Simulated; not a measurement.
Values are calculated unless marked as measured or tabulated.
Bk2+, configuration [Rn] 5f9.

Code: a radial shooting solver on a logarithmic mesh with Libxc functionals. Model: scalar-relativistic Kohn-Sham, r2SCAN, spin-polarised, spherical densities, finite nucleus; open shells are filled with parallel spins first (spin-orbit coupling, left out, can overturn this in heavy ions); meta-GGA in the generalised Kohn-Sham scheme; Fermi nuclear charge, rms radius 5.82 fm (estimated from 0.836 A^(1/3) + 0.57 fm).

Energy parts (hartree):
part                       energy
total                 -32051.3943
kinetic                38548.6796
electron-nucleus      -81875.7020
Hartree                11795.6019
exchange-correlation    -519.9738

Orbitals (lengths in bohr, moments of r in powers of bohr; <r^-3> diverges for s and p1/2; r(90%) holds 90 % of the orbital's charge):
orbital  occ.  eigenvalue (hartree)  r(90%)  <r^-3>      <r^2>
1s down     1             -4858.826  0.0235       -  0.0002247
1s up       1             -4858.826  0.0235       -  0.0002247
2s down     1             -929.2085  0.0828       -   0.003331
2s up       1             -929.2084  0.0828       -   0.003331
2p up       3             -757.0941  0.0819   59730   0.003069
2p down     3             -757.0940  0.0819   59730   0.003069
3s up       1             -239.5192   0.201       -    0.02133
3s down     1             -239.4872   0.201       -    0.02133
3p up       3             -192.1849   0.212   14820    0.02339
3p down     3             -192.1511   0.212   14830    0.02339
3d up       5             -154.2521   0.200    1560    0.01960
3d down     5             -154.2263   0.200    1561    0.01959
4s up       1             -63.55870   0.419       -    0.09728
4s down     1             -63.54410   0.420       -    0.09732
4p up       3             -48.07970   0.459    4012     0.1150
4p down     3             -48.07082   0.459    4009     0.1151
4d up       5             -33.56738   0.486   389.6     0.1249
4d down     5             -33.55600   0.486   389.3     0.1249
4f up       7             -18.64315   0.495   88.78     0.1204
4f down     7             -18.61729   0.494   88.74     0.1203
5s up       1             -14.86137   0.851       -     0.4077
5s down     1             -14.77316   0.848       -     0.4053
5p up       3              -9.99712   0.968   986.4     0.5215
5p down     3              -9.87362   0.965   998.3     0.5182
5d up       5              -5.11797    1.15   80.17     0.7107
5d down     5              -4.96832    1.15   81.15     0.7079
6s up       1              -2.60546    1.89       -      1.975
6s down     1              -2.48650    1.92       -      2.031
6p up       3              -1.44779    2.39   154.6      3.080
6p down     3              -1.37075    2.44   144.7      3.204
5f up       7              -0.69471    1.93   9.057      1.772
5f down     2              -0.55618    2.06   8.665      1.976
7s up       0              -0.53316    4.78       -      12.47
7s down     0              -0.50673    4.94       -      13.23
6d up       0              -0.47756    3.99   5.749      7.971
6d down     0              -0.44128    4.19   5.137      8.698
7p down     0              -0.32484    6.62   15.95      23.82

The highest occupied level is 5f down at -15.134 eV. Spin moment in Bohr magnetons: 5.

Run on one thread of a shared host, so times are rough (Intel(R) Xeon(R) Platinum 8488C): 0.38 s of CPU time, 0.41 s wall, 13 iterations on 2338 mesh points.
